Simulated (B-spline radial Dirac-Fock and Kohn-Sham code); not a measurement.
Level of theory: multi-electron Dirac-Fock with separately optimised hole states, Breit and Lamb-shift corrections added in first order; a radial finite-basis atomic code. Free neutral atoms.

Problem. Order these X-ray lines by photon energy, lowest first.
A. Pb Mβ
B. Po Mζ1
C. Lr Mα2
D. Tl Mβ
E. Tc Lβ1
F. Sb Lβ1

Solution. B (1959.8 eV), D (2364.5 eV), A (2445.5 eV), E (2538.2 eV), F (3844.6 eV), C (4199.3 eV).

Values without a named source are computed, but for edge energies of neutral atoms, which are taken from tables.
